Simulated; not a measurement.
**Nudged elastic band run: BF₂H₃O**

input.yaml

```yaml
crystal:
  periodic: [false, false, false]
  atoms:
    - { symbol: B, position_ang: [-0.052494, -0.455947, 0.152148] }
    - { symbol: O, position_ang: [-0.053117, -0.732115, 1.467494] }
    - { symbol: H, position_ang: [-0.928083, -0.724939, 1.873904] }
    - { symbol: F, position_ang: [1.088869, -0.434974, -0.508586] }
    - { symbol: F, position_ang: [-1.172355, -0.206813, -0.518746] }
    - { symbol: H, position_ang: [0.00845, 2.565588, 0.625691] }
    - { symbol: H, position_ang: [0.320431, 2.27, 1.233694] }
basis:
  gaussian: { orbitals: def2-mTZVP }
hamiltonian:
  xc: cam_b3lyp
  dispersion: d4
neb:
  order_check: false
  images: 7
  f_tol: 0.05
  max_iterations: 60
  final_atoms:
    - { symbol: B, position_ang: [0.13114755, 0.53502998, -0.07875643] }
    - { symbol: O, position_ang: [-0.23216346, 0.39836632, 1.66974093] }
    - { symbol: H, position_ang: [0.09835027, -0.47181171, 1.94717777] }
    - { symbol: F, position_ang: [0.78941731, -0.64208735, -0.25456712] }
    - { symbol: F, position_ang: [-1.13932903, 0.55596377, -0.56435555] }
    - { symbol: H, position_ang: [0.76410127, 1.53961028, -0.13944717] }
    - { symbol: H, position_ang: [-1.19982292, 0.36572871, 1.74580658] }
  initial_path:
    images:
      - { positions_ang: [[-0.052494, -0.455947, 0.152148], [-0.053117, -0.732115, 1.467494], [-0.928083, -0.724939, 1.873904], [1.088869, -0.434974, -0.508586], [-1.172355, -0.206813, -0.518746], [0.00845, 2.565588, 0.625691], [0.320431, 2.27, 1.233694]] }
      - { positions_ang: [[-0.03924964, -0.34233182, 0.11432955], [-0.03860914, -0.5478918, 1.54083487], [-0.92155048, -0.61398071, 1.93074334], [1.10212569, -0.32540125, -0.5469452], [-1.16532928, -0.15785665, -0.55311356], [0.02124118, 2.27743279, 0.58564214], [0.25307266, 1.99082943, 1.25410786]] }
      - { positions_ang: [[-0.02600527, -0.22871664, 0.07651111], [-0.02410128, -0.36366861, 1.61417574], [-0.91501796, -0.50302241, 1.98758267], [1.11538239, -0.2158285, -0.5853044], [-1.15830355, -0.10890029, -0.58748111], [0.03403237, 1.98927759, 0.54559327], [0.18571432, 1.71165886, 1.27452172]] }
      - { positions_ang: [[-0.01276091, -0.11510145, 0.03869266], [-0.00959343, -0.17944541, 1.68751662], [-0.90848544, -0.39206412, 2.04442201], [1.12863908, -0.10625575, -0.6236636], [-1.15127783, -0.05994394, -0.62184867], [0.04682355, 1.70112238, 0.50554441], [0.11835598, 1.4324883, 1.29493558]] }
      - { positions_ang: [[0.00048345, -0.00148627, 0.00087421], [0.00491443, 0.00477778, 1.76085749], [-0.90195292, -0.28110582, 2.10126135], [1.14189577, 0.003317, -0.66202281], [-1.1442521, -0.01098758, -0.65621623], [0.05961474, 1.41296717, 0.46549555], [0.05099764, 1.15331773, 1.31534944]] }
      - { positions_ang: [[0.03314948, 0.13264279, -0.01903345], [-0.05435504, 0.10317492, 1.73807835], [-0.65187712, -0.32878229, 2.06274045], [1.05377616, -0.15803409, -0.56015888], [-1.14302133, 0.13075026, -0.63325106], [0.23573637, 1.44462795, 0.31425987], [-0.2617075, 0.95642047, 1.42296372]] }
      - { positions_ang: [[0.0658155, 0.26677185, -0.03894111], [-0.11362451, 0.20157205, 1.71529921], [-0.40180133, -0.37645876, 2.02421956], [0.96565654, -0.31938518, -0.45829496], [-1.14179056, 0.27248809, -0.61028589], [0.411858, 1.47628873, 0.16302419], [-0.57441264, 0.75952322, 1.53057801]] }
      - { positions_ang: [[0.09848153, 0.40090092, -0.05884877], [-0.17289399, 0.29996918, 1.69252007], [-0.15172553, -0.42413523, 1.98569867], [0.87753693, -0.48073627, -0.35643104], [-1.1405598, 0.41422593, -0.58732072], [0.58797964, 1.50794951, 0.01178851], [-0.88711778, 0.56262597, 1.63819229]] }
      - { positions_ang: [[0.13114755, 0.53502998, -0.07875643], [-0.23216346, 0.39836632, 1.66974093], [0.09835027, -0.47181171, 1.94717777], [0.78941731, -0.64208735, -0.25456712], [-1.13932903, 0.55596377, -0.56435555], [0.76410127, 1.53961028, -0.13944717], [-1.19982292, 0.36572871, 1.74580658]] }
```

Launched with:

```bash
$ dft run input.yaml --threads 2 --pin off --max-ram 3072MiB --backend cpu --events-out ev --progress --plain --runs-dir out
```

Output, in part (warnings, iteration lines, the closing report on the highest movable image, with atoms numbered from 0):

```
NEB end point (image 0): max|allowed force component| = 1.981e-2 eV/Å (the criterion of neb.relax_end_points is 1.000e-2)
NEB end point (image 8): max|allowed force component| = 2.353e-2 eV/Å (the criterion of neb.relax_end_points is 1.000e-2)
NEB iter   1: max|band force component| = 2.787e1 eV/Å  barrier→ = 8.1464 eV  barrier← = 7.3702 eV  Δτ_max = 0.1966 Å  (234 SCF iters)
NEB iter   2: max|band force component| = 3.445e0 eV/Å  barrier→ = 2.4533 eV  barrier← = 1.6770 eV  Δτ_max = 0.1974 Å  (238 SCF iters)
NEB iter   3: max|band force component| = 5.541e0 eV/Å  barrier→ = 2.3382 eV  barrier← = 1.5619 eV  Δτ_max = 0.1006 Å  (225 SCF iters)
NEB iter   4: max|band force component| = 1.575e0 eV/Å  barrier→ = 2.2371 eV  barrier← = 1.4608 eV  Δτ_max = 0.1659 Å  (218 SCF iters)
NEB iter   5: max|band force component| = 2.355e0 eV/Å  barrier→ = 1.9312 eV  barrier← = 1.1549 eV  Δτ_max = 0.0828 Å  (223 SCF iters)
NEB iter   6: max|band force component| = 1.074e0 eV/Å  barrier→ = 1.7632 eV  barrier← = 0.9869 eV  Δτ_max = 0.0579 Å  (206 SCF iters)
NEB iter   7: max|band force component| = 5.717e-1 eV/Å  barrier→ = 1.8445 eV  barrier← = 1.0682 eV  Δτ_max = 0.0513 Å  (204 SCF iters)
NEB iter   8: max|band force component| = 1.600e0 eV/Å  barrier→ = 1.9050 eV  barrier← = 1.1287 eV  CI = image 3  Δτ_max = 0.1714 Å  (209 SCF iters)
NEB iter   9: max|band force component| = 1.401e0 eV/Å  barrier→ = 2.3625 eV  barrier← = 1.5862 eV  CI = image 3  Δτ_max = 0.0845 Å  (214 SCF iters)
NEB iter  10: max|band force component| = 8.854e-1 eV/Å  barrier→ = 2.1967 eV  barrier← = 1.4204 eV  CI = image 3  Δτ_max = 0.0444 Å  (209 SCF iters)
NEB iter  11: max|band force component| = 2.626e-1 eV/Å  barrier→ = 2.1980 eV  barrier← = 1.4217 eV  CI = image 3  Δτ_max = 0.0240 Å  (209 SCF iters)
NEB iter  12: max|band force component| = 2.020e-1 eV/Å  barrier→ = 2.1939 eV  barrier← = 1.4177 eV  CI = image 3  Δτ_max = 0.0185 Å  (207 SCF iters)
NEB iter  13: max|band force component| = 3.728e-2 eV/Å  barrier→ = 2.1935 eV  barrier← = 1.4172 eV  CI = image 3  Δτ_max = 0.0000 Å  (377 SCF iters)
Total energy: -8209.06269818 eV, -301.6774898556 hartree
Atom 0 at     0.009703     0.232602     0.120161 Å, force     0.014574    -0.002907     0.003401 eV/Å
Atom 1 at     0.010572    -0.097126     1.612048 Å, force     0.006571    -0.032965     0.009919 eV/Å
Atom 2 at    -0.866069    -0.390560     1.905024 Å, force     0.002652     0.002957    -0.006016 eV/Å
Atom 3 at     1.128573    -0.145437    -0.504084 Å, force    -0.001022     0.005990     0.018905 eV/Å
Atom 4 at    -1.174025    -0.031301    -0.465586 Å, force    -0.013778     0.013402     0.004462 eV/Å
Atom 5 at     0.087415     1.600295     0.369072 Å, force    -0.008625    -0.003033    -0.004241 eV/Å
Atom 6 at     0.015532     1.112327     1.288964 Å, force    -0.000371     0.016555    -0.026430 eV/Å
Dipole moment:    -0.293995     0.193808     0.515379 e Å
```

The run converged. Neighbouring images differ by up to 1.7 eV, so the band resolves the path poorly. A vibrational analysis at the climbing image gives one clearly imaginary mode, 1603i cm⁻¹: a first-order saddle point. The orbitals stay closed-shell, which can raise the energy where a bond breaks towards radicals; this wasn't checked here.

Final band (atoms are numbered from 1 in the order of the input):

```
image  path coordinate (Å)  energy (eV)  H6–H7 (Å)  B1–H6 (Å)  O2–H7 (Å)
    0                 0.00         0.00       0.74       3.06       3.03
    1                 0.67         0.05       0.74       2.52       2.53
    2                 1.33         0.54       0.75       1.96       1.91
    3                 2.00         2.19       1.04       1.39       1.25
    4                 2.59         1.10       1.72       1.22       0.98
    5                 3.18         0.83       2.36       1.20       0.97
    6                 3.78         0.81       2.52       1.19       0.97
    7                 4.37         0.79       2.76       1.19       0.97
    8                 4.96         0.78       2.96       1.19       0.97
```

Run time: 3.5 min on 2 threads of Intel(R) Xeon(R) Platinum 8259CL CPU @ 2.50GHz (Skylake/Cascade Lake), with other jobs on the host, peak memory 0.24 GiB.
